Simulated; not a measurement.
The numbers below are computed, except where a source is named.
Problem. All-electron atom: the polonium ion Po3+ in [Hg] 6p1 (the NIST ground configuration). Level of theory: Dirac Kohn-Sham, HCTH/407, spin-unpolarised, spherical densities, point nucleus; open shells fill j = l - 1/2 first (a radial shooting solver on a logarithmic mesh with Libxc functionals). Some entries of the table are withheld. Estimate them.

orbital  occ.  eigenvalue (eV)  r(max) (bohr)  <1/r> (bohr^-1)
1s1/2       2              (1)       0.009472            105.4
2s1/2       2        -16827.96        0.05546            26.16
2p1/2       2        -16178.77            (2)            26.08
2p3/2       4        -13722.14            (3)            20.52
3s1/2       2        -4108.465            (4)            9.581
3p1/2       2        -3814.744         0.1452            9.488
3p3/2       4        -3262.413         0.1612            8.028
3d3/2       4        -2783.141         0.1248            7.932
3d5/2       6        -2666.328         0.1292            7.613
4s1/2       2        -978.8990         0.3499            4.081
4p1/2       2              (5)         0.3470            3.971
4p3/2       4              (6)         0.3792            3.465
4d3/2       4        -504.8102         0.3693            3.275
4d5/2       6        -479.1357         0.3789            3.162
4f5/2       6        -207.5139         0.3316            2.844
4f7/2       8        -201.4850         0.3361            2.801
5s1/2       2        -201.2714         0.7531            1.724
5p1/2       2              (7)         0.7857            1.605
5p3/2       4              (8)         0.8608            1.419
5d3/2       4         -64.5317         0.9775            1.157
5d5/2       6         -60.9920          1.006            1.116
6s1/2       2         -43.4556          1.736           0.6756
6p1/2       1         -32.4973          1.954           0.5819
6p3/2       0         -28.8289          2.159           0.5207

Solution. 
(1) 1s1/2 eigenvalue (eV): -93122.25
(2) 2p1/2 r(max) (bohr): 0.04040
(3) 2p3/2 r(max) (bohr): 0.04835
(4) 3s1/2 r(max) (bohr): 0.1561
(5) 4p1/2 eigenvalue (eV): -850.5272
(6) 4p3/2 eigenvalue (eV): -713.2076
(7) 5p1/2 eigenvalue (eV): -155.9613
(8) 5p3/2 eigenvalue (eV): -128.5912

Time and hardware: the run behind this took 0.17 s of wall time on one thread (processor not recorded).
